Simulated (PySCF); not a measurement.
C₂H₅ClO₂Si, SMILES C=C(Cl)[SiH](O)O. Atoms are numbered in the order given.

```xyz
11

C     -2.0810    -0.0281     0.1584
C     -0.8220     0.2507    -0.1879
Cl    -0.4162     1.8223    -0.9059
Si     0.6627    -0.8916     0.0156
O      1.8909     0.0194     0.6648
O      0.2781    -2.1469     1.0267
H     -2.9072     0.6753     0.0200
H     -2.2997    -1.0046     0.6006
H      1.0313    -1.5130    -1.2745
H      1.8150     0.9707     0.5124
H      0.2229    -1.9412     1.9680
```
Charge 0, spin multiplicity 1.

Coordinates come from a B3LYP-D3(BJ)/def2-SVP optimisation. The structure was generated by enumeration, and PubChem lists no compound with its InChIKey, so it may never have been made. Other conformers were not sampled.

Two levels are set side by side: PBE/pcSseg-1 (PySCF) and PBE0/pcSseg-1 (PySCF). GIAO shifts against H2O (¹⁷O), HCl (³⁵Cl), TMS (²⁹Si), TMS (¹H), TMS (¹³C) at the same level; non-relativistic, no solvent, atoms listed together averaged. Without spin–orbit terms, shifts of atoms bonded to Cl or Br come out too high at both levels. Differences are taken from unrounded values.

| quantity | PBE |
|---|---|
| δ(¹³C) of C1 (ppm) | 133.9 |
| δ(¹³C) of C2 (ppm) | 159.4 |
| δ(³⁵Cl) of Cl3 (ppm) | 269.0 |
| δ(²⁹Si) of Si4 (ppm) | -34.1 |
| δ(¹⁷O) of O5, O6 (ppm) | 58.3 |
| δ(¹H) of H7, H8 (ppm) | 6.40 |
| δ(¹H) of H9 (ppm) | 5.20 |

Q: These are the PBE values. What does PBE0 give? (An estimate is asked for; the answer gives what the named calculation found.)

A: 
```json
[
 {"quantity": "δ(¹³C) of C1 (ppm)", "PBE0": "138.4", "PBE minus PBE0": "-4.6"},
 {"quantity": "δ(¹³C) of C2 (ppm)", "PBE0": "158.6", "PBE minus PBE0": "0.8"},
 {"quantity": "δ(³⁵Cl) of Cl3 (ppm)", "PBE0": "233.5", "PBE minus PBE0": "35.5"},
 {"quantity": "δ(²⁹Si) of Si4 (ppm)", "PBE0": "-33.1", "PBE minus PBE0": "-1.0"},
 {"quantity": "δ(¹⁷O) of O5, O6 (ppm)", "PBE0": "49.2", "PBE minus PBE0": "9.1"},
 {"quantity": "δ(¹H) of H7, H8 (ppm)", "PBE0": "6.54", "PBE minus PBE0": "-0.14"},
 {"quantity": "δ(¹H) of H9 (ppm)", "PBE0": "5.00", "PBE minus PBE0": "0.20"}
]
```

Rough cost on one machine, each run with all the roots and properties that it gave: PBE0 against PBE within a factor of 2.
